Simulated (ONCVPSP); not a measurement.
Logarithmic derivatives: Tm (Z = 69), ONCV

Tm (Z = 69), optimised norm-conserving Vanderbilt (ONCV), made with ONCVPSP 4.0.1 (LDA (Perdew-Zunger), scalar-relativistic). Core [Kr] 4d10 4f13, reference 5s2 5p6 6s2. Waves: 5s+6s: rc 1.85 bohr, ncon 4, nbas 8, qcut 6 1/bohr, 2 projectors; 5p: rc 1.45 bohr, ncon 3, nbas 7, qcut 5.6 1/bohr, 2 projectors, debl 3.9 Ha; d scattering state at 0.2 Ha: rc 1.65 bohr, ncon 5, nbas 9, qcut 5.4 1/bohr, 2 projectors, debl 3.4 Ha. Local part: polynomial inside 0.95 bohr (lpopt 1, dvloc0 0 Ha). Core correction: Teter function fitted to the true core (icmod 2), fcfact 0.6.

In the d channel the program set the typed energies aside and used 0.050, 3.450 Ha.

The phase is arctan(r·R′/R) of the radial function R(r), unwrapped; energies in Ha, scanned from -3 to 5 Ha. A pole is an energy at which the radial function vanishes at the test radius. The pseudo phase is shifted by a multiple of π to meet the all-electron one at the reference energy, and phase errors are pseudo minus all-electron; the curves can meet again beyond the range given. Levels narrower than the energy grid can be missing from the lists of poles.

```csv
channel,radius (bohr),reference energy (Ha),"poles, all-electron","poles, pseudo",unbroken range about the reference energy with phases within 0.05 rad,phase error 1 Ha above the reference energy (rad)
s,1.88,-0.15,-1.51,-1.51,the whole range,+0.003
p,1.47,-0.99,1.84,1.84,the whole range,-0.000
d,1.68,0.05,2.87,2.87,the whole range,-0.000
```

Note: ghosts flagged at negative energy: s at -0.62 eV; GHOST(+) flagged for p at 236.1 eV. A true bound ghost makes a file unfit for plane-wave use.

Phases in the p channel:

```json
{"E (Ha)": "-2.98", "all-electron": "0.771", "pseudo": "0.769"}
{"E (Ha)": "-2.54", "all-electron": "0.486", "pseudo": "0.484"}
{"E (Ha)": "-2.10", "all-electron": "0.021", "pseudo": "0.020"}
{"E (Ha)": "-1.66", "all-electron": "-0.521", "pseudo": "-0.521"}
{"E (Ha)": "-1.22", "all-electron": "-0.913", "pseudo": "-0.913"}
{"E (Ha)": "-0.78", "all-electron": "-1.144", "pseudo": "-1.144"}
{"E (Ha)": "-0.34", "all-electron": "-1.285", "pseudo": "-1.285"}
{"E (Ha)": "0.10", "all-electron": "-1.378", "pseudo": "-1.378"}
{"E (Ha)": "0.54", "all-electron": "-1.444", "pseudo": "-1.444"}
{"E (Ha)": "0.98", "all-electron": "-1.495", "pseudo": "-1.495"}
{"E (Ha)": "1.42", "all-electron": "-1.537", "pseudo": "-1.537"}
{"E (Ha)": "1.86", "all-electron": "-1.572", "pseudo": "-1.572"}
{"E (Ha)": "2.30", "all-electron": "-1.604", "pseudo": "-1.604"}
{"E (Ha)": "2.74", "all-electron": "-1.635", "pseudo": "-1.635"}
{"E (Ha)": "3.18", "all-electron": "-1.665", "pseudo": "-1.665"}
{"E (Ha)": "3.62", "all-electron": "-1.696", "pseudo": "-1.696"}
{"E (Ha)": "4.06", "all-electron": "-1.730", "pseudo": "-1.731"}
{"E (Ha)": "4.50", "all-electron": "-1.770", "pseudo": "-1.772"}
{"E (Ha)": "4.94", "all-electron": "-1.819", "pseudo": "-1.824"}
```

The ONCVPSP run behind this needed 3.3 s on one thread (processor not recorded).
